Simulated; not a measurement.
The same path of CH₄NOSi (8 atoms, charge 1, multiplicity 1) was run twice with different band settings.

All numbers below come from RKS PBE/def2-SVP.

Relaxed end points:

```xyz
8
Properties=species:S:1:pos:R:3
C -0.449 1.485 -0.510
O 0.226 0.210 -0.296
Si 0.239 -1.242 0.307
N 1.023 -2.414 1.028
H -1.275 1.332 -1.228
H -0.812 1.870 0.459
H 0.322 2.151 -0.939
H 0.726 -3.391 1.180
```

```xyz
8
Properties=species:S:1:pos:R:3
C -0.453 1.485 -0.512
O -0.157 0.064 -0.381
Si 0.516 -1.133 0.386
N 0.469 -2.638 0.874
H -1.242 1.546 -1.284
H -0.814 1.872 0.458
H 0.462 2.006 -0.847
H 1.219 -3.201 1.306
```

Common settings: movable images 9; climbing image yes; spring 5.0 eV/Å²; optimiser quadratic models (default); start path through a guess of the saddle point; iteration limit 60; end points relaxed.

| run | force threshold |
| --- | --- |
| 1 | 0.05 eV/Å |
| 2 | 0.2 eV/Å |

Problem. What does each run give, and how far can it be trusted?

Solution. Run 1: converged after 35 iterations, highest image 0.005 eV above the first end. The top lies less than 8 meV above the higher end, about what the thresholds resolve: that end is a shoulder or a very shallow well. A vibrational analysis at the climbing image gives one clearly imaginary mode, 61i cm⁻¹: a first-order saddle point.
Run 2: converged after 21 iterations, highest image 0.030 eV above the first end. The threshold of 0.2 eV/Å is loose, so the images may lie well off the minimum-energy path. Beside the main top the profile has a ripple of under 15 meV (maxima at images 4, 8), which may be a very shallow well or noise. The order of the stationary point at the top wasn't checked.
Limits of this set-up: the dipole of an ion depends on the origin.

Wall time of the runs: PBE/def2-SVP vibrational analysis, 36 s; PBE/def2-SVP relaxation (2 runs, 8 atoms), 37 to 42 s each; PBE/def2-SVP path search (2 runs, 8 atoms), 4.1 to 6.3 min each. They ran on one thread of AMD EPYC 9R14 (Zen 4). Launch command: `dft run input.yaml --threads 1 --pin off --max-ram 2048MiB --backend cpu --events-out ev --progress --plain --runs-dir out`. This isn't a like-for-like benchmark. The hosts were shared, and the program was a development build.
